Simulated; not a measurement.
Values are calculated unless marked as measured or tabulated.
Au3+, configuration [Kr] 4d10 4f14 5s2 5p4 5d8 6d2 (not the ground configuration).

Code: a radial shooting solver on a logarithmic mesh with Libxc functionals. Model: Dirac Kohn-Sham, BLYP, spin-unpolarised, spherical densities, finite nucleus; open shells fill j = l - 1/2 first; Fermi nuclear charge, rms radius 5.4371 fm.

Energy parts (eV):
total: -518005.83
kinetic: 594746.61
electron-nucleus: -1300201.03
Hartree: 197357.68
exchange-correlation: -9909.09

Orbitals (lengths in bohr, moments of r in powers of bohr; <r^-3> diverges for s and p1/2; r(90%) holds 90 % of the orbital's charge):
orbital  occ.  eigenvalue (eV)      <r>      <r^2>  r(90%)  <r^-3>  small-component weight
1s1/2       2        -80677.22  0.01687  0.0003934  0.0308       -                9.00e-02
2s1/2       2        -14272.43  0.07047   0.005939   0.110       -                2.06e-02
2p1/2       2        -13694.00  0.05798   0.004201  0.0967       -                2.07e-02
2p3/2       4        -11857.85  0.06653   0.005389   0.108   20520                1.84e-02
3s1/2       2        -3412.382   0.1833    0.03857   0.270       -                6.88e-03
3p1/2       2        -3151.150   0.1736    0.03516   0.261       -                6.83e-03
3p3/2       4        -2745.985   0.1892    0.04158   0.283    4769                6.17e-03
3d3/2       4        -2310.346   0.1648    0.03189   0.256   833.0                6.05e-03
3d5/2       6        -2223.246   0.1696    0.03364   0.263   690.9                5.87e-03
4s1/2       2        -785.5549   0.4069     0.1871   0.584       -                2.33e-03
4p1/2       2        -673.9395   0.4093     0.1908   0.595       -                2.24e-03
4p3/2       4        -576.7095   0.4433     0.2235   0.643    1148                1.98e-03
4d3/2       4        -393.6150   0.4516     0.2359   0.674   179.8                1.78e-03
4d5/2       6        -375.4961   0.4628     0.2475   0.690   145.7                1.72e-03
5s1/2       2        -163.1990   0.9144     0.9363    1.30       -                6.06e-04
4f5/2       6        -140.5361   0.4927     0.2933   0.790   30.43                1.35e-03
4f7/2       8        -136.7016   0.4995     0.3014   0.801   28.92                1.32e-03
5p1/2       2        -126.1712   0.9796      1.080    1.41       -                5.28e-04
5p3/2       2        -108.5345    1.065      1.278    1.53   206.5                4.55e-04
5d3/2       4         -56.6171    1.314      1.976    1.95   22.24                2.99e-04
5d5/2       4         -54.4171    1.350      2.083    2.00   17.82                2.85e-04
6d3/2       2         -17.9765    3.475      13.51    4.97   3.283                5.51e-05
6d5/2       0         -17.6476    3.537      13.99    5.06   2.705                5.38e-05

The highest occupied level is 6d3/2 at -17.976 eV. The density falls to 0.001 e/bohr^3 at r = 4.82 bohr. Summed over all electrons, <r^2> = 58.78 bohr^2, which gives a Langevin (diamagnetic) susceptibility term of -46.6 x 10^-6 cm^3/mol. The electron density at the nucleus is 2.144e+06 e/bohr^3.

Time and hardware: the run behind this took 0.17 s of wall time on one thread (processor not recorded).
